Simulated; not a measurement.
Values are calculated unless marked as measured or tabulated.
The europium ion Eu2+, configuration [Kr] 4d10 4f7 5s1.75 5p6 5d0.25 (fractional occupations, a model configuration). Level of theory: Dirac Kohn-Sham, PBE, spin-unpolarised, spherical densities, finite nucleus; open shells fill j = l - 1/2 first; Fermi nuclear charge, rms radius 5.1115 fm (a radial shooting solver on a logarithmic mesh with Libxc functionals).

Normalised radial functions P(r) = r R(r) (large component), r in bohr:

```
   r/bohr * 5p1/2, o 5p3/2 (the largest magnitude, 0.92, reaches the edge; | marks zero, & curves that meet)
 0.002583                             &
 0.003473                             &
 0.004669                             o*
 0.006278                             |&
  0.00844                             |&
  0.01135                             |o*
  0.01526                             | o*
  0.02035                             |  o*
  0.02736                             |   o*
  0.03678                             |     &
  0.04945                             |     &
  0.06649                             |    &
  0.08939                             * o
   0.1202                        *o   |
   0.1603                    *o       |
   0.2155                     o*      |
   0.2898                             o *
   0.3896                             |         o *
   0.5238                             |           *o
   0.7042                            *| o
   0.9467           *  o              |
    1.263  * o                        |
    1.698    o*                       |
    2.283             o *             |
    3.069                      o *    |
    4.126                           o*|
    5.547                             &
    7.458                             &
```

5p1/2: eigenvalue -40.585 eV, 3 radial nodes at r = 0.0919, 0.274, 0.695 bohr, <r> = 1.55 bohr, 90 % of the charge inside 2.27 bohr. 5p3/2: eigenvalue -36.720 eV, 3 radial nodes at r = 0.0986, 0.289, 0.730 bohr, <r> = 1.64 bohr, 90 % of the charge inside 2.40 bohr.

The run behind this took 0.15 s of wall time on one thread of Arm Neoverse V2. The host was shared, so the time is rough.
